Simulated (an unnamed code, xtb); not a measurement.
**Ranking isomers of C4H8OSSe**

8 gas-phase structures of C4H8OSSe, from a drawn sample of its isomers (lower ones may exist). Each was relaxed with GFN2-xTB; where two conformers were screened, the lower at r2SCAN-D4/def2-SVP is listed:

A. `CO[C@@H]1[Se]C[C@@H]1S`, a singlet
B. `CS[C@@H]1OCC[Se]1`, a singlet
C. `COC(=S)[C@H](C)[SeH]`, a singlet
D. `CC[Se]C(=S)OC`, a singlet
E. `C[Se]COC(C)=S`, a singlet
F. `C[Se][C@@H]1CC[S@]1=O`, a singlet
G. `C[Se]CC(=O)CS`, a singlet
H. `COC(=S)C[Se]C`, a singlet

Task: Which do you expect lowest at r2SCAN-D4/def2-SVP, and how would the others follow?

Result: Calculated order at r2SCAN-D4/def2-SVP: D (0.0), C (6.0), H (10.2), G (17.4), B (18.7), E (19.4), A (66.3), F (176.6) kJ/mol. Less than 1 kcal/mol parts C and H; G and B; B and E, so the order within those pairs means little. CCSD(T)/def2-SVP + ΔMP2/def2-TZVPP after further relaxation puts G lowest instead.

Energies above the lowest of each column, in kJ/mol; the last columns are at B3LYP-D3(BJ)/def2-SVP geometries and were run for some of them only (a dash: not run or not comparable):

| structure | GFN2-xTB | HF/STO-3G | r2SCAN-D4/def2-SVP | B3LYP-D3(BJ)/def2-SVP | CCSD(T)/def2-SVP + ΔMP2/def2-TZVPP |
| --- | --- | --- | --- | --- | --- |
| D | 0.4 | 122.6 | 0.0 | 1.8 | 10.5 |
| C | 3.9 | 163.2 | 6.0 | 1.3 | 11.5 |
| H | 13.8 | 147.5 | 10.2 | 6.2 | 12.6 |
| G | 48.9 | 137.8 | 17.4 | 0.0 | 0.0 |
| B | 0.0 | 0.0 | 18.7 | 18.8 | – |
| E | 16.9 | 142.3 | 19.4 | 16.1 | 18.4 |
| A | 29.3 | 102.9 | 66.3 | – | – |
| F | 72.0 | 512.8 | 176.6 | – | – |

CCSD(T)/def2-SVP + ΔMP2/def2-TZVPP puts G lowest of those it was run on; GFN2-xTB picks B, HF/STO-3G picks B, r2SCAN-D4/def2-SVP picks D. CCSD(T)/def2-SVP + ΔMP2/def2-TZVPP orders those it was run on as G (0.0), D (10.5), C (11.5), H (12.6), E (18.4) kJ/mol. Less than 1 kcal/mol parts D and C; C and H, so the order within those pairs means little. Flexible structures stand in one conformer each, not always the lowest. E keeps a small imaginary mode. Frequencies (GFN2-xTB) were run for C, D, E, G, H alone. The ΔMP2 step shifts differences by up to 19.0 kJ/mol, which makes them less sure. ΔMP2 is the change of the MP2 energy from the smaller to the larger basis.

Over these structures GFN2-xTB departs from r2SCAN-D4/def2-SVP by 27.9 kJ/mol on average once a common shift is removed. The r2SCAN-D4/def2-SVP energy: about 2.5 s on a shared host (unnamed code).

Hardware used for the timed runs behind this: 4 threads of Arm Neoverse V1. The machines were shared, and the unnamed code was a development build.
